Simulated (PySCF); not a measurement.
C10H13N.
Numbering: `[CH3:1][N:2]1[CH2:3][CH2:4][CH2:5][c:6]2[cH:7][cH:8][cH:9][cH:10][c:11]21`

NICS is the negative of the GIAO shielding at a point without a nucleus: at the ring centre (0) and 1 Å above and below it (1); zz is the component along the ring normal. Level: GIAO PBE0/pcSseg-1 (PySCF, non-relativistic, gas phase) on the PBE0-D3(BJ)/def2-SVP geometry, one conformer.

Ring bond lengths (Å), with Mayer bond orders in brackets: N2–C3 1.445 (0.97), C3–C4 1.517 (1.04), C4–C5 1.519 (1.04), C5–C6 1.507 (1.05), C6–C11 1.419 (1.24), C11–N2 1.386 (0.93); C6–C7 1.393 (1.49), C7–C8 1.394 (1.42), C8–C9 1.392 (1.42), C9–C10 1.391 (1.48), C10–C11 1.410 (1.35), C11–C6 1.419 (1.24).

**Question.** What do the NICS probes read (ppm)?

**Answer.** 
```json
{"ring": "N2–C3–C4–C5–C6–C11", "type": "6-membered ring with N; formal bonds 1 aromatic, 5 single", "NICS(0)": "-0.1", "NICS(1), two faces": "-0.8 / -1.1", "NICS(1)zz, two faces": "4.9 / 5.6", "rms pucker (Å)": "0.19", "centre to ring atoms, mean (Å)": "1.43"}
{"ring": "C6–C7–C8–C9–C10–C11", "type": "6-membered carbocycle; formal bonds all aromatic", "NICS(0)": "-8.4", "NICS(1), two faces": "-10.4 / -10.2", "NICS(1)zz, two faces": "-24.6 / -24.1", "rms pucker (Å)": "0.00", "centre to ring atoms, mean (Å)": "1.40"}
```

**Question.** What do they say, and how far can they be read as aromaticity?

**Answer.** 
- N2–C3–C4–C5–C6–C11: mean NICS(1)zz 5.2 ppm, deshielded. C3, C4, C5 have four or more neighbours, and the NICS criterion for π rings isn't applied.
- C6–C7–C8–C9–C10–C11: mean NICS(1)zz -24.3 ppm, shielded, aromatic by this magnetic criterion (flat ring, no four-coordinate atom), though in fused rings the probe also feels the neighbouring ring.

**Question.** How equal are the bonds by HOMA? HOMA takes Krygowski's 1993 parameters.

**Answer.** 
- C6–C7–C8–C9–C10–C11: HOMA 0.94 = 1 − EN − GEO, with mean bond length 1.400 Å, EN = α(Ropt − mean)² = 0.035 and GEO = α × variance = 0.030. The geometric and the magnetic index point the same way.

**Question.** How do the values depend on the level or the medium?

**Answer.** 
```json
{"level": "PBE0/pcSseg-1, gas", "NICS(0), N2–C3–C4–C5–C6–C11": "-0.1", "mean NICS(1)zz, N2–C3–C4–C5–C6–C11": "5.2", "NICS(0), C6–C7–C8–C9–C10–C11": "-8.4", "mean NICS(1)zz, C6–C7–C8–C9–C10–C11": "-24.3"}
{"level": "wB97X-D/pcSseg-1, gas", "NICS(0), N2–C3–C4–C5–C6–C11": "0.0", "mean NICS(1)zz, N2–C3–C4–C5–C6–C11": "5.2", "NICS(0), C6–C7–C8–C9–C10–C11": "-8.5", "mean NICS(1)zz, C6–C7–C8–C9–C10–C11": "-24.8"}
```

The geometry is the same throughout.

Wall time of the runs with 24 atoms in the input: PBE0/pcSseg-1 NMR shielding, 77 s; wB97X-D/pcSseg-1 NMR shielding, 89 s. They ran on 2 threads of AMD EPYC. The times give a sense of scale, and aren't a controlled comparison. The hosts were shared with other jobs, which can slow a run.
